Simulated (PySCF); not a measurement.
The PySCF input:
```python
from pyscf import gto, scf, dft

mol = gto.Mole()
mol.atom = '''
    C    -0.00000000   -0.00000000   -0.60033820
    N     0.00000000    0.00000000    0.53266727
    H    -0.00000000   -0.00000000   -1.67488159
    H     0.00000000    0.00000000    1.54823991
'''
mol.basis = '6-311g**'
mol.charge = 1
mol.verbose = 4
mol.build()

mf = dft.RKS(mol)
mf.xc = 'pbe'
mf = mf.density_fit(auxbasis='def2-universal-jkfit')
mf.kernel()
```

Question: What does this run give for the total energy, nuclear repulsion energy, number of basis functions, HOMO-LUMO gap?

Answer: 
| Item | Value |
|---|---|
| total energy | -93.615171 Ha |
| nuclear repulsion energy | 29.5385 Eh |
| number of basis functions | 48 |
| HOMO-LUMO gap | 8.81 eV |
